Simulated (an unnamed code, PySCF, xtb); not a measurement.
Reaction R1 → P1, each structure at its B3LYP-D3(BJ)/def2-TZVP stationary point, reached from a drawn start; harmonic modes at that level show minima.
R1, BH7O2Sn (SMILES B[O][SnH3].O) (charge 0, multiplicity 1):
```xyz
11

O      0.62773     0.02825     0.34209
Sn    -1.37327    -0.29986     0.27809
H     -1.69801    -0.95465     1.82726
H     -1.61091    -1.44113    -0.95984
H     -2.09086     1.21993     0.04224
B      1.45443    -0.20168     1.37198
H      1.04663    -0.65451     2.40956
H      2.61803     0.05498     1.23100
O      0.02748     0.97534    -2.15682
H      0.32485     0.48509    -2.92949
H      0.67369     0.78833    -1.45607
```
P1, BH7O2Sn (SMILES BO.[OH][SnH3]) (charge 0, multiplicity 1):
```tsv
atom	x (Å)	y (Å)	z (Å)
B	-2.0283	-0.9720	1.4224
H	-2.7033	-1.8657	1.8421
H	-2.5178	0.0729	1.0815
O	-0.7044	-1.1662	1.3376
H	-0.2122	-0.3934	0.9830
Sn	1.6800	0.4971	-1.4715
H	2.6890	1.8462	-1.7570
H	0.5590	0.2547	-2.7376
H	2.5161	-0.9069	-1.0092
O	0.6259	0.9158	0.1819
H	0.0961	1.7174	0.1269
```

```json
[
 {"level": "GFN2-xTB", "reaction energy (kJ/mol)": "2.5"},
 {"level": "HF/def2-SVPD", "reaction energy (kJ/mol)": "1.9"},
 {"level": "HF/def2-TZVPPD", "reaction energy (kJ/mol)": "-0.9"},
 {"level": "HF/def2-QZVPPD", "reaction energy (kJ/mol)": "-0.8"},
 {"level": "SVWN5/def2-TZVPPD", "reaction energy (kJ/mol)": "-1.2"},
 {"level": "PBE/def2-TZVPPD", "reaction energy (kJ/mol)": "-4.2"},
 {"level": "PBE-D3(BJ)/def2-TZVPPD", "reaction energy (kJ/mol)": "-1.8"},
 {"level": "PBE-D4/def2-TZVPPD", "reaction energy (kJ/mol)": "-1.3"},
 {"level": "BLYP-D3(BJ)/def2-TZVPPD", "reaction energy (kJ/mol)": "-0.4"},
 {"level": "revPBE/def2-TZVPPD", "reaction energy (kJ/mol)": "-7.0"},
 {"level": "revPBE-D3(BJ)/def2-TZVPPD", "reaction energy (kJ/mol)": "-1.8"},
 {"level": "revPBE-D4/def2-TZVPPD", "reaction energy (kJ/mol)": "-0.4"},
 {"level": "r2SCAN/def2-TZVPPD", "reaction energy (kJ/mol)": "0.2"},
 {"level": "r2SCAN-D3(BJ)/def2-TZVPPD", "reaction energy (kJ/mol)": "0.8"},
 {"level": "r2SCAN-D4/def2-TZVPPD", "reaction energy (kJ/mol)": "0.7"},
 {"level": "B97M-V/def2-TZVPPD", "reaction energy (kJ/mol)": "4.0"},
 {"level": "B3LYP/def2-TZVPPD", "reaction energy (kJ/mol)": "-4.7"},
 {"level": "B3LYP-D3(BJ)/def2-TZVPPD", "reaction energy (kJ/mol)": "0.5"},
 {"level": "B3LYP-D4/def2-TZVPPD", "reaction energy (kJ/mol)": "0.3"},
 {"level": "PBE0/def2-TZVPPD", "reaction energy (kJ/mol)": "-3.0"},
 {"level": "PBE0-D4/def2-TZVPPD", "reaction energy (kJ/mol)": "-0.5"},
 {"level": "BHLYP-D3(BJ)/def2-TZVPPD", "reaction energy (kJ/mol)": "2.6"},
 {"level": "BHLYP-D4/def2-TZVPPD", "reaction energy (kJ/mol)": "2.6"},
 {"level": "CAM-B3LYP/def2-TZVPPD", "reaction energy (kJ/mol)": "-3.5"},
 {"level": "CAM-B3LYP-D3(BJ)/def2-TZVPPD", "reaction energy (kJ/mol)": "-1.0"},
 {"level": "wB97X-V/def2-TZVPPD", "reaction energy (kJ/mol)": "1.4"},
 {"level": "wB97M-V/def2-TZVPPD", "reaction energy (kJ/mol)": "2.8"},
 {"level": "B2PLYP-D3(BJ)/def2-TZVPPD", "reaction energy (kJ/mol)": "1.3"},
 {"level": "B2PLYP-D4/def2-TZVPPD", "reaction energy (kJ/mol)": "0.3"},
 {"level": "MP2/def2-SVPD", "reaction energy (kJ/mol)": "4.6"},
 {"level": "MP2/def2-TZVPPD", "reaction energy (kJ/mol)": "3.1"},
 {"level": "MP2/def2-QZVPPD", "reaction energy (kJ/mol)": "3.2"},
 {"level": "MP2/CBS(def2-TZVPPD, def2-QZVPPD)", "reaction energy (kJ/mol)": "3.3"},
 {"level": "SCS-MP2/def2-SVPD", "reaction energy (kJ/mol)": "4.0"},
 {"level": "SCS-MP2/def2-TZVPPD", "reaction energy (kJ/mol)": "2.6"},
 {"level": "SCS-MP2/def2-QZVPPD", "reaction energy (kJ/mol)": "2.7"},
 {"level": "CCSD/def2-SVPD", "reaction energy (kJ/mol)": "4.5"},
 {"level": "CCSD/def2-TZVPPD", "reaction energy (kJ/mol)": "2.9"},
 {"level": "CCSD(T)/def2-TZVPPD", "reaction energy (kJ/mol)": "3.2"},
 {"level": "MP2/CBS(def2-TZVPPD, def2-QZVPPD) + ΔCCSD(T)/def2-TZVPPD", "reaction energy (kJ/mol)": "3.5"}
]
```

P less R. No zero-point or thermal terms; no spin–orbit coupling. One arrangement of each flexible species, with no search for the lowest. No counterpoise correction.

Frozen-core correlation throughout. In cc and def2 sets filled d and f shells under p-block atoms count as core. CBS: X⁻³ extrapolation of the correlation energy, Hartree–Fock from the larger set.

Programs: the unnamed code with Gaussian orbitals; PySCF for the D3/D4 terms; xtb for the GFN methods. All values are computed, each at the level named. Elements past Kr take the def2 small-core potentials, without spin–orbit coupling.
